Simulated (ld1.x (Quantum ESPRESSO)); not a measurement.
# Configuration tests for lawrencium (Lr) (TM)

```
Element                 : lawrencium
Generator               : ld1.x (Quantum ESPRESSO) 7.5
Type                    : norm-conserving Troullier–Martins (Kleinman–Bylander form)
Functional              : LDA (PZ)
Relativity              : fully relativistic
Frozen core             : [Xe] 4f14 5d10 5f14
Valence charge          : 11
Reference configuration : 6s2 6p6 6d1 7s1 7p0 (charge +1)
Partial waves           : 6s (bound): rc 1.95 bohr; 6p (bound): rc 1.60 bohr; 6d (bound): rc 3.15 bohr
Local potential         : all-electron potential smoothed inside 1.65 bohr (lloc = -2)
Core correction         : none
```

Open shells are filled in proportion to 2j + 1 (rel_dist='average').

Occupied shells without a wave of their own: 7s. They enter only through the test configuration that unscreens the potential.

Energies are relative to the spin-unpolarised reference configuration 6s2 6p6 6d1 7s1 7p0; without spin polarisation the order of configurations can differ from experiment. Not all tests gave a result: 2 of 7 tests not solved or not reliable. Left out of the table: 6s2 6p6 6d1 7s0 7p1 (solver errors, printed error -5.9 eV); 6s2 6p6 6d1 7s0 7p2 (solver errors, printed error -22.9 eV).

(1) Give the all-electron excitation energy and the error of the potential for: 6s2 6p6 6d1 7s2 7p0; 6s2 6p6 6d1 7s0 7p0; 6s2 6p6 6d0 7s0 7p0; 6s1 6p6 6d1 7s2 7p0; 6s2 6p5 6d1 7s2 7p0.

A Bessel basis up to 400 Ry misses an occupied level by 0.03 Ry, so cutoffs and ghosts were not judged.

## Answers

(1)

```tsv
valence configuration	charge	ΔE all-electron (eV)	error AE − PS (meV)
6s2 6p6 6d1 7s2 7p0	0	-8.257	-197
6s2 6p6 6d1 7s0 7p0	+2	14.534	+322
6s2 6p6 6d0 7s0 7p0	+3	33.857	+411
6s1 6p6 6d1 7s2 7p0	+1	68.339	-825
6s2 6p5 6d1 7s2 7p0	+1	29.025	-441
```

These tests converged, but a pseudo level misses the all-electron one widely, so the file describes the atom poorly there or has found another state: 6s2 6p6 6d1 7s0 7p0: empty 7p by 7.5 eV; 6s1 6p6 6d1 7s2 7p0: empty 7p by 4.2 eV; 6s2 6p5 6d1 7s2 7p0: empty 7p by 4.2 eV. The 7s level has no wave, so the channel is fitted at the deeper level alone: the likely source of the large errors.

Timing: the calculation behind this took 3.9 s of wall time on one thread (processor not recorded).
